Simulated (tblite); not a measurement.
Parent: `[CH3:1][Si@@H:2]([Cl:3])[CH2:4][C:5]#[N:6]` with C1–Si2–C4–C5 59°, C3H6ClNSi.

Structures optimised with GFN2-xTB, isolated species. One conformer each, not checked by frequencies here.

```tsv
coordinate of the parent	value
C1–Si2	1.895 Å
Si2–Cl3	2.027 Å
Si2–C4	1.925 Å
C4–C5	1.429 Å
C5≡N6	1.144 Å
C1–Si2–Cl3	110.2°
C1–Si2–C4	109.0°
Cl3–Si2–C4	106.4°
Si2–C4–C5	111.1°
C4–C5–N6	178.7°
```

How does the shared frame change in `[N:1]#[C:2][CH2:3][Si@@H:4]([Cl:5])[CH2:6][Cl:7]` with C2–C3–Si4–Cl5 -178°, C3–Si4–C6–Cl7 -55°, C3H5Cl2NSi? Atoms pair as C1 = C6, Si2 = Si4, Cl3 = Cl5, C4 = C3, C5 = C2, N6 = N1 (parent first).

```
    parent    relative  value in the relative  change
    C1–Si2      C6–Si4                1.914 Å  +0.019
   Si2–Cl3     Si4–Cl5                2.008 Å  -0.019
    Si2–C4      Si4–C3                1.918 Å  -0.007
     C4–C5       C3–C2                1.431 Å  +0.002
     C5≡N6       C2≡N1                1.144 Å   0.000
C1–Si2–Cl3  C6–Si4–Cl5                 110.3°    +0.1
 C1–Si2–C4   C6–Si4–C3                 107.1°    -1.9
Cl3–Si2–C4  Cl5–Si4–C3                 108.4°    +2.0
 Si2–C4–C5   Si4–C3–C2                 110.9°    -0.2
  C4–C5–N6    C3–C2–N1                 178.7°     0.0
```

Of the parent's bonds, C1–Si2 and Si2–Cl3 change most and about equally (-0.019 to +0.019 Å). Bonds of the relative outside the shared frame: C6–Cl7 1.792 Å. Point group C1 → C1.

How does the shared frame change in `[CH3:1][CH2:2][CH2:3][Si@@H:4]([Cl:5])[CH2:6][C:7]#[N:8]` with C1–C2–C3–Si4 180°, C2–C3–Si4–Cl5 64°, C3–Si4–C6–C7 61°, C5H10ClNSi? Atoms pair as C1 = C3, Si2 = Si4, Cl3 = Cl5, C4 = C6, C5 = C7, N6 = N8 (parent first).

| parent | relative | value in the relative | change |
| --- | --- | --- | --- |
| C1–Si2 | C3–Si4 | 1.900 Å | +0.005 |
| Si2–Cl3 | Si4–Cl5 | 2.026 Å | -0.001 |
| Si2–C4 | Si4–C6 | 1.923 Å | -0.002 |
| C4–C5 | C6–C7 | 1.428 Å | -0.001 |
| C5≡N6 | C7≡N8 | 1.144 Å | 0.000 |
| C1–Si2–Cl3 | C3–Si4–Cl5 | 110.5° | +0.3 |
| C1–Si2–C4 | C3–Si4–C6 | 109.6° | +0.6 |
| Cl3–Si2–C4 | Cl5–Si4–C6 | 106.5° | +0.1 |
| Si2–C4–C5 | Si4–C6–C7 | 110.9° | -0.2 |
| C4–C5–N6 | C6–C7–N8 | 178.6° | -0.1 |

Of the parent's bonds, C1–Si2 changes most (+0.005 Å). Bonds of the relative outside the shared frame: C1–C2 1.524, C2–C3 1.530 Å. Point group C1 → C1.

How does the shared frame change in `[N:1]#[C:2][CH2:3][CH2:4][Si@@H:5]([Cl:6])[CH2:7][C:8]#[N:9]` with C2–C3–C4–Si5 -59°, C3–C4–Si5–Cl6 -37°, C4–Si5–C7–C8 58°, C5H7ClN2Si? Atoms pair as C1 = C4, Si2 = Si5, Cl3 = Cl6, C4 = C7, C5 = C8, N6 = N9 (parent first).

```
    parent    relative  value in the relative  change
    C1–Si2      C4–Si5                1.914 Å  +0.019
   Si2–Cl3     Si5–Cl6                2.023 Å  -0.004
    Si2–C4      Si5–C7                1.919 Å  -0.006
     C4–C5       C7–C8                1.430 Å  +0.001
     C5≡N6       C8≡N9                1.144 Å   0.000
C1–Si2–Cl3  C4–Si5–Cl6                 109.5°    -0.7
 C1–Si2–C4   C4–Si5–C7                 109.8°    +0.8
Cl3–Si2–C4  Cl6–Si5–C7                 107.8°    +1.4
 Si2–C4–C5   Si5–C7–C8                 110.5°    -0.6
  C4–C5–N6    C7–C8–N9                 178.1°    -0.6
```

Of the parent's bonds, C1–Si2 changes most (+0.019 Å). Bonds of the relative outside the shared frame: N1≡C2 1.143, C2–C3 1.439, C3–C4 1.537 Å. Point group C1 → C1.

How does the shared frame change in `[N:1]#[C:2][CH2:3][SiH:4]([Cl:5])[CH2:6][C:7]#[N:8]` with C2–C3–Si4–Cl5 65°, C3–Si4–C6–C7 -60°, C4H5ClN2Si? Atoms pair as C1 = C3, Si2 = Si4, Cl3 = Cl5, C4 = C6, C5 = C7, N6 = N8 (parent first).

```csv
parent,relative,value in the relative,change
C1–Si2,C3–Si4,1.922 Å,+0.027
Si2–Cl3,Si4–Cl5,2.014 Å,-0.013
Si2–C4,Si4–C6,1.919 Å,-0.006
C4–C5,C6–C7,1.431 Å,+0.002
C5≡N6,C7≡N8,1.143 Å,-0.001
C1–Si2–Cl3,C3–Si4–Cl5,110.0°,-0.2
C1–Si2–C4,C3–Si4–C6,106.9°,-2.1
Cl3–Si2–C4,Cl5–Si4–C6,108.3°,+1.9
Si2–C4–C5,Si4–C6–C7,111.0°,-0.1
C4–C5–N6,C6–C7–N8,178.4°,-0.3
```

Of the parent's bonds, C1–Si2 changes most (+0.027 Å). Bonds of the relative outside the shared frame: N1≡C2 1.143, C2–C3 1.433 Å. Point group C1 → C1.

These are computed values.

Cost: 5 timed runs behind this (GFN2-xTB geometry optimisation; inputs of 12 to 18 atoms) needed 0.55 to 1.4 s of wall time each (median 0.62 s), on one thread of various Arm Neoverse and Intel Xeon processors. The hosts were shared, so the times are rough.
